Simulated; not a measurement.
Results of a calculation; reference values are marked as such.
Q: At V, configuration [Xe] 4f14 5d10 6s1.5 6p1.5 (fractional occupations, a model configuration). Code: a radial shooting solver on a logarithmic mesh with Libxc functionals. Model: scalar-relativistic Kohn-Sham, Wu-Cohen GGA, spin-polarised, spherical densities, point nucleus; open shells are filled with parallel spins first (spin-orbit coupling, left out, can overturn this in heavy ions). Some entries of the table are withheld. Estimate them.

orbital,occ.,eigenvalue (Ry),<r> (bohr)
1s up,1,-7054.479,0.01528
1s down,1,-7054.475,0.01528
2s up,1,-1281.490,0.06428
2s down,1,-1281.488,0.06428
2p up,3,-1090.112,0.05883
2p down,3,-1090.109,0.05883
3s up,1,-315.0721,0.1659
3s down,1,-315.0692,0.1659
3p up,3,-260.7980,0.1685
3p down,3,-260.7949,0.1685
3d up,5,-208.0434,0.1528
3d down,5,-208.0406,0.1528
4s up,1,-76.63258,0.3632
4s down,1,-76.62778,0.3632
4p up,3,-58.86301,0.3885
4p down,3,-58.85784,0.3884
4d up,5,-39.10354,0.4064
4d down,5,-39.09778,0.4064
4f up,7,-17.48630,0.4176
4f down,7,-17.48003,0.4176
5s up,1,-16.88117,0.7878
5s down,1,-16.86799,0.7876
5p up,3,(1),0.8937
5p down,3,(2),0.8926
5d up,5,-6.05096,1.111
5d down,5,-6.01394,1.103
6s up,1,-4.36314,1.807
6s down,0.5,-4.22217,1.795
6p up,1.5,(3),2.154
6p down,0,(4),2.159

A: 
(1) 5p up eigenvalue (Ry): -11.74855
(2) 5p down eigenvalue (Ry): -11.73246
(3) 6p up eigenvalue (Ry): -3.19365
(4) 6p down eigenvalue (Ry): -3.03418

Timing: the run behind this took 0.32 s of wall time on one thread (processor not recorded).
